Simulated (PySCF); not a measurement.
PySCF job for C5H8O, SMILES CC=C1COC1, PBE/def2-TZVP. Coordinates come from a PBE0-D3(BJ)/def2-SVP optimisation.

```python
import numpy as np
from pyscf import gto, scf, dft, lo
from pyscf.data import radii
from pyscf.prop.polarizability import rks as pol

mol = gto.M(
    atom='''
    C    -0.27719304    2.46229397    0.00000000
    C     0.64819505    1.29060020   -0.00000000
    C     0.25949442    0.01923134   -0.00000000
    C    -1.05005367   -0.72538837   -0.00000000
    O    -0.35618374   -1.97494343    0.00000000
    C     0.92134324   -1.33278430   -0.00000000
    H    -1.33224088    2.15107343    0.00000000
    H    -0.11293585    3.10142558   -0.88365081
    H    -0.11293584    3.10142558    0.88365082
    H     1.72478093    1.50095895    0.00000000
    H    -1.68338218   -0.59107196    0.89760170
    H    -1.68338218   -0.59107196   -0.89760169
    H     1.51942498   -1.57845458   -0.89784667
    H     1.51942498   -1.57845458    0.89784667
    ''',
    basis='def2-TZVP',
    charge=0,
    spin=0,
    symmetry=True,
    max_memory=1600,
    verbose=4,
)
mf = dft.RKS(mol, xc='pbe').density_fit(auxbasis='def2-universal-jkfit')
mf.grids.level = 3
mf.conv_tol = 1e-10
mf.max_cycle = 100
mf.kernel()
mf.analyze()

# [left out here: the lines that compute and print the populations, bond orders and multipoles]
```

Output:

```
[...]
MO #212 (A' #137), energy= 4.6914745409733 occ= 0
MO #213 (A' #138), energy= 4.87828461165858 occ= 0
MO #214 (A' #139), energy= 4.96359549133855 occ= 0
MO #215 (A' #140), energy= 5.04398641657571 occ= 0
MO #216 (A' #141), energy= 5.26929084120173 occ= 0
MO #217 (A" #76), energy= 5.38271066958483 occ= 0
MO #218 (A" #77), energy= 5.49870947342833 occ= 0
MO #219 (A' #142), energy= 5.5272272264374 occ= 0
MO #220 (A' #143), energy= 5.59406609003727 occ= 0
MO #221 (A" #78), energy= 5.71195289576562 occ= 0
MO #222 (A' #144), energy= 5.91196901649221 occ= 0
MO #223 (A' #145), energy= 6.08037150173208 occ= 0
MO #224 (A" #79), energy= 6.63503236993149 occ= 0
MO #225 (A" #80), energy= 6.64112541866156 occ= 0
MO #226 (A' #146), energy= 6.65855682960316 occ= 0
MO #227 (A' #147), energy= 6.97676357030917 occ= 0
MO #228 (A' #148), energy= 7.07199846865069 occ= 0
MO #229 (A' #149), energy= 21.9918572588344 occ= 0
MO #230 (A' #150), energy= 22.0552835005184 occ= 0
MO #231 (A' #151), energy= 22.2685367652348 occ= 0
MO #232 (A' #152), energy= 22.3041194723805 occ= 0
MO #233 (A' #153), energy= 22.9368909959138 occ= 0
MO #234 (A' #154), energy= 43.7027942747007 occ= 0
 ** Mulliken pop on meta-lowdin orthogonal AOs  **
 ** Mulliken pop  **
pop of  0 C 1s            1.99985
pop of  0 C 2s            1.02556
pop of  0 C 3s            0.00248
pop of  0 C 4s            0.00086
pop of  0 C 5s            0.00002
pop of  0 C 2px           1.09532
pop of  0 C 2py           1.07764
pop of  0 C 2pz           1.12830
pop of  0 C 3px           0.00253
pop of  0 C 3py           0.00280
pop of  0 C 3pz           0.00171
pop of  0 C 4px           0.00033
pop of  0 C 4py           0.00054
pop of  0 C 4pz           0.00010
pop of  0 C 3dxy          0.00099
pop of  0 C 3dyz          0.00118
pop of  0 C 3dz^2         0.00088
pop of  0 C 3dxz          0.00044
pop of  0 C 3dx2-y2       0.00045
pop of  0 C 4dxy          0.00007
pop of  0 C 4dyz          0.00016
pop of  0 C 4dz^2         0.00010
pop of  0 C 4dxz          0.00002
pop of  0 C 4dx2-y2       0.00039
pop of  0 C 4f-3          0.00033
pop of  0 C 4f-2          0.00004
pop of  0 C 4f-1          0.00111
pop of  0 C 4f+0          0.00002
pop of  0 C 4f+1          0.00015
pop of  0 C 4f+2          0.00005
pop of  0 C 4f+3          0.00041
pop of  1 C 1s            1.99985
pop of  1 C 2s            0.98280
pop of  1 C 3s            0.00343
pop of  1 C 4s            0.00043
pop of  1 C 5s            0.00007
pop of  1 C 2px           1.07327
pop of  1 C 2py           1.03086
pop of  1 C 2pz           1.02435
pop of  1 C 3px           0.00340
pop of  1 C 3py           0.00423
pop of  1 C 3pz           0.00393
pop of  1 C 4px           0.00051
pop of  1 C 4py           0.00114
pop of  1 C 4pz           0.00046
pop of  1 C 3dxy          0.00099
pop of  1 C 3dyz          0.00071
pop of  1 C 3dz^2         0.00175
pop of  1 C 3dxz          0.00005
pop of  1 C 3dx2-y2       0.00101
pop of  1 C 4dxy          0.00028
pop of  1 C 4dyz          0.00013
pop of  1 C 4dz^2         0.00005
pop of  1 C 4dxz          0.00008
pop of  1 C 4dx2-y2       0.00044
pop of  1 C 4f-3          0.00039
pop of  1 C 4f-2          0.00002
pop of  1 C 4f-1          0.00044
pop of  1 C 4f+0          0.00021
pop of  1 C 4f+1          0.00044
pop of  1 C 4f+2          0.00002
pop of  1 C 4f+3          0.00066
pop of  2 C 1s            1.99985
pop of  2 C 2s            0.97072
pop of  2 C 3s            0.00402
pop of  2 C 4s            0.00036
pop of  2 C 5s            0.00010
pop of  2 C 2px           0.98702
pop of  2 C 2py           1.02480
pop of  2 C 2pz           1.01251
pop of  2 C 3px           0.00341
pop of  2 C 3py           0.00350
pop of  2 C 3pz           0.00361
pop of  2 C 4px           0.00035
pop of  2 C 4py           0.00098
pop of  2 C 4pz           0.00025
pop of  2 C 3dxy          0.00102
pop of  2 C 3dyz          0.00045
pop of  2 C 3dz^2         0.00173
pop of  2 C 3dxz          0.00016
pop of  2 C 3dx2-y2       0.00143
pop of  2 C 4dxy          0.00053
pop of  2 C 4dyz          0.00027
pop of  2 C 4dz^2         0.00013
pop of  2 C 4dxz          0.00010
pop of  2 C 4dx2-y2       0.00033
pop of  2 C 4f-3          0.00047
pop of  2 C 4f-2          0.00009
pop of  2 C 4f-1          0.00100
pop of  2 C 4f+0          0.00030
pop of  2 C 4f+1          0.00025
pop of  2 C 4f+2          0.00018
pop of  2 C 4f+3          0.00059
pop of  3 C 1s            1.99986
pop of  3 C 2s            1.01242
pop of  3 C 3s            0.00431
pop of  3 C 4s            0.00077
pop of  3 C 5s            0.00006
pop of  3 C 2px           1.02956
pop of  3 C 2py           0.80489
pop of  3 C 2pz           1.13891
pop of  3 C 3px           0.00432
pop of  3 C 3py           0.00609
pop of  3 C 3pz           0.00413
pop of  3 C 4px           0.00060
pop of  3 C 4py           0.00040
pop of  3 C 4pz           0.00057
pop of  3 C 3dxy          0.00184
pop of  3 C 3dyz          0.00350
pop of  3 C 3dz^2         0.00218
pop of  3 C 3dxz          0.00145
pop of  3 C 3dx2-y2       0.00213
pop of  3 C 4dxy          0.00010
pop of  3 C 4dyz          0.00006
pop of  3 C 4dz^2         0.00030
pop of  3 C 4dxz          0.00025
pop of  3 C 4dx2-y2       0.00048
pop of  3 C 4f-3          0.00021
pop of  3 C 4f-2          0.00015
pop of  3 C 4f-1          0.00010
pop of  3 C 4f+0          0.00005
pop of  3 C 4f+1          0.00125
pop of  3 C 4f+2          0.00017
pop of  3 C 4f+3          0.00024
pop of  4 O 1s            1.99993
pop of  4 O 2s            1.66963
pop of  4 O 3s            0.00482
pop of  4 O 4s            0.00058
pop of  4 O 5s            0.00003
pop of  4 O 2px           1.26784
pop of  4 O 2py           1.53149
pop of  4 O 2pz           1.89046
pop of  4 O 3px           0.00488
pop of  4 O 3py           0.00311
pop of  4 O 3pz           0.00697
pop of  4 O 4px           0.00007
pop of  4 O 4py           0.00015
pop of  4 O 4pz           0.00013
pop of  4 O 3dxy          0.00302
pop of  4 O 3dyz          0.00226
pop of  4 O 3dz^2         0.00274
pop of  4 O 3dxz          0.00029
pop of  4 O 3dx2-y2       0.00236
pop of  4 O 4dxy          0.00010
pop of  4 O 4dyz          0.00014
pop of  4 O 4dz^2         0.00032
pop of  4 O 4dxz          0.00004
pop of  4 O 4dx2-y2       0.00011
pop of  4 O 4f-3          0.00005
pop of  4 O 4f-2          0.00000
pop of  4 O 4f-1          0.00019
pop of  4 O 4f+0          0.00012
pop of  4 O 4f+1          0.00011
pop of  4 O 4f+2          0.00001
pop of  4 O 4f+3          0.00007
pop of  5 C 1s            1.99986
pop of  5 C 2s            1.01241
pop of  5 C 3s            0.00438
pop of  5 C 4s            0.00086
pop of  5 C 5s            0.00006
pop of  5 C 2px           0.88433
pop of  5 C 2py           0.94403
pop of  5 C 2pz           1.14001
pop of  5 C 3px           0.00582
pop of  5 C 3py           0.00506
pop of  5 C 3pz           0.00421
pop of  5 C 4px           0.00046
pop of  5 C 4py           0.00052
pop of  5 C 4pz           0.00054
pop of  5 C 3dxy          0.00199
pop of  5 C 3dyz          0.00154
pop of  5 C 3dz^2         0.00222
pop of  5 C 3dxz          0.00341
pop of  5 C 3dx2-y2       0.00202
pop of  5 C 4dxy          0.00042
pop of  5 C 4dyz          0.00012
pop of  5 C 4dz^2         0.00030
pop of  5 C 4dxz          0.00018
pop of  5 C 4dx2-y2       0.00014
pop of  5 C 4f-3          0.00030
pop of  5 C 4f-2          0.00009
pop of  5 C 4f-1          0.00016
pop of  5 C 4f+0          0.00005
pop of  5 C 4f+1          0.00120
pop of  5 C 4f+2          0.00023
pop of  5 C 4f+3          0.00015
pop of  6 H 1s            0.87535
pop of  6 H 2s            0.00362
pop of  6 H 3s            0.00232
pop of  6 H 2px           0.00057
pop of  6 H 2py           0.00006
pop of  6 H 2pz           0.00006
pop of  7 H 1s            0.86678
pop of  7 H 2s            0.00377
pop of  7 H 3s            0.00244
pop of  7 H 2px           0.00010
pop of  7 H 2py           0.00025
pop of  7 H 2pz           0.00039
pop of  8 H 1s            0.86678
pop of  8 H 2s            0.00377
pop of  8 H 3s            0.00244
pop of  8 H 2px           0.00010
pop of  8 H 2py           0.00025
pop of  8 H 2pz           0.00039
pop of  9 H 1s            0.87672
pop of  9 H 2s            0.00461
pop of  9 H 3s            0.00259
pop of  9 H 2px           0.00064
pop of  9 H 2py           0.00010
pop of  9 H 2pz           0.00029
pop of  10 H 1s           0.88033
pop of  10 H 2s           0.00462
pop of  10 H 3s           0.00282
pop of  10 H 2px          0.00031
pop of  10 H 2py          0.00023
pop of  10 H 2pz          0.00058
pop of  11 H 1s           0.88033
pop of  11 H 2s           0.00462
pop of  11 H 3s           0.00282
pop of  11 H 2px          0.00031
pop of  11 H 2py          0.00023
pop of  11 H 2pz          0.00058
pop of  12 H 1s           0.87915
pop of  12 H 2s           0.00474
pop of  12 H 3s           0.00280
pop of  12 H 2px          0.00024
pop of  12 H 2py          0.00030
pop of  12 H 2pz          0.00058
pop of  13 H 1s           0.87915
pop of  13 H 2s           0.00474
pop of  13 H 3s           0.00280
pop of  13 H 2px          0.00024
pop of  13 H 2py          0.00030
pop of  13 H 2pz          0.00058
 [note: PySCF takes these on meta-Lowdin orbitals]
 ** Mulliken atomic charges  **
charge of    0C =     -0.34483
charge of    1C =     -0.13641
charge of    2C =     -0.02050
charge of    3C =     -0.02137
charge of    4O =     -0.39202
charge of    5C =     -0.01709
charge of    6H =      0.11802
charge of    7H =      0.12627
charge of    8H =      0.12627
charge of    9H =      0.11503
charge of   10H =      0.11111
charge of   11H =      0.11111
charge of   12H =      0.11220
charge of   13H =      0.11220
Dipole moment(X, Y, Z, Debye):  0.39672,  1.80874,  0.00000
Mulliken charges [-3.306e-01 -9.180e-02 -1.275e-01 -2.000e-04 -2.790e-01  1.450e-02
  1.169e-01  1.250e-01  1.250e-01  1.020e-01  8.670e-02  8.670e-02
  8.610e-02  8.610e-02] spin [0. 0. 0. 0. 0. 0. 0. 0. 0. 0. 0. 0. 0. 0.]
lowdin charges [-0.2983 -0.1885 -0.187  -0.2621  0.1591 -0.2575  0.1295  0.1317  0.1317
  0.1452  0.1241  0.1241  0.124   0.124 ] spin [0. 0. 0. 0. 0. 0. 0. 0. 0. 0. 0. 0. 0. 0.]
meta_lowdin charges [-0.3448 -0.1364 -0.0205 -0.0214 -0.392  -0.0171  0.118   0.1263  0.1263
  0.115   0.1111  0.1111  0.1122  0.1122] spin [0. 0. 0. 0. 0. 0. 0. 0. 0. 0. 0. 0. 0. 0.]
IAO charges [-0.4308 -0.1655 -0.0233 -0.0691 -0.4112 -0.0647  0.1466  0.1551  0.1551
  0.1448  0.1401  0.1401  0.1414  0.1414] spin [0. 0. 0. 0. 0. 0. 0. 0. 0. 0. 0. 0. 0. 0.]
bond order C1-C2: Mayer 0.987, Wiberg (Lowdin) 1.317
bond order C1-C3: Mayer 0.039, Wiberg (Lowdin) 0.232
bond order C2-C3: Mayer 1.772, Wiberg (Lowdin) 1.960
bond order C2-C4: Mayer -0.002, Wiberg (Lowdin) 0.184
bond order C3-C4: Mayer 1.088, Wiberg (Lowdin) 1.146
bond order C3-O5: Mayer -0.037, Wiberg (Lowdin) 0.224
bond order C4-O5: Mayer 1.069, Wiberg (Lowdin) 1.431
bond order C2-C6: Mayer 0.004, Wiberg (Lowdin) 0.190
bond order C3-C6: Mayer 1.081, Wiberg (Lowdin) 1.151
bond order C4-C6: Mayer 0.027, Wiberg (Lowdin) 0.348
bond order O5-C6: Mayer 1.066, Wiberg (Lowdin) 1.428
bond order C1-H7: Mayer 0.970, Wiberg (Lowdin) 0.893
bond order C1-H8: Mayer 0.954, Wiberg (Lowdin) 0.889
bond order C1-H9: Mayer 0.954, Wiberg (Lowdin) 0.889
bond order C2-H10: Mayer 0.948, Wiberg (Lowdin) 0.819
bond order C3-H10: Mayer 0.001, Wiberg (Lowdin) 0.122
bond order C4-H11: Mayer 0.916, Wiberg (Lowdin) 0.877
bond order C4-H12: Mayer 0.916, Wiberg (Lowdin) 0.877
bond order C6-H13: Mayer 0.918, Wiberg (Lowdin) 0.878
bond order C6-H14: Mayer 0.918, Wiberg (Lowdin) 0.878
dipole / D [0.3967 1.8087 0.    ] traceless quadrupole (Buckingham) / D A [[ 4.4133 -2.5852 -0.    ]
 [-2.5852 -4.3274  0.    ]
 [-0.      0.     -0.0859]]
ESP charges [-0.2716 -0.1554 -0.1255  0.2817 -0.4199  0.1725  0.0793  0.1061  0.1061
  0.1123  0.0188  0.0188  0.0384  0.0384]
Isotropic polarizability 65.274596183
Polarizability anisotropy 29.1233559767
```

The run converged.

Cost: roughly 100 core-seconds.
